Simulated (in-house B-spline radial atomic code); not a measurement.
Inner levels of flerovium as electrons are removed. A shift is the extra binding of the orbital against the neutral atom ([Rn] 5f14 6d10 7s2 7p2). Computed with an all-electron radial atomic-structure program (B-spline basis): non-relativistic Hartree-Fock, average of the configuration, point nuclei.

For ions that NIST doesn't list, the configuration is carried over from the isoelectronic series.

This level leaves out relativity, spin-orbit splitting included, which matters for heavy ions.

| ion | configuration | shift of 1s (eV) | radius of 1s (bohr) | Σ<r²> (bohr²) | change of density at nucleus (bohr⁻³) |
| --- | --- | --- | --- | --- | --- |
| Fl98+ | [Ne] 3s2 3p4 | 10034.3 | 0.013241 | 0.12333 | -3396.82 |
| Fl99+ | [Ne] 3s2 3p3 | 10334.1 | 0.01324 | 0.1067 | -2997.92 |
| Fl100+ | [Ne] 3s2 3p2 | 10635.7 | 0.013239 | 0.090265 | -2595.87 |
| Fl101+ | [Ne] 3s2 3p1 | 10938.9 | 0.013238 | 0.074011 | -2190.65 |
| Fl102+ | [Ne] 3s2 | 11244 | 0.013236 | 0.057939 | -1782.29 |
| Fl103+ | [Ne] 3s1 | 11524.3 | 0.013236 | 0.040052 | -16838.2 |
| Fl104+ | [He] 2s2 2p6 | 11806 | 0.013236 | 0.022334 | -32069 |
| Fl105+ | [He] 2s2 2p5 | 12496.7 | 0.01323 | 0.019699 | -31019 |
| Fl106+ | [He] 2s2 2p4 | 13191.4 | 0.013225 | 0.017103 | -29960.9 |
| Fl107+ | [He] 2s2 2p3 | 13890.2 | 0.01322 | 0.014547 | -28894.5 |
| Fl108+ | [He] 2s2 2p2 | 14593 | 0.013215 | 0.012029 | -27820 |
| Fl109+ | [He] 2s2 2p1 | 15300 | 0.01321 | 0.0095481 | -26737.2 |
| Fl110+ | [He] 2s2 | 16010.9 | 0.013204 | 0.0071044 | -25646.1 |
| Fl111+ | [He] 2s1 | 16618.8 | 0.013204 | 0.0037682 | -82094.1 |
| Fl112+ | 1s2 | 17229.1 | 0.013201 | 0.00046493 | -139163 |
| Fl113+ | 1s1 | 19163.4 | 0.013158 | 0.00023084 | -605241 |

Run times: 17 timed runs behind this took 0.02 to 0.14 s of wall time each (median 0.03 s), on one thread (processor not recorded).
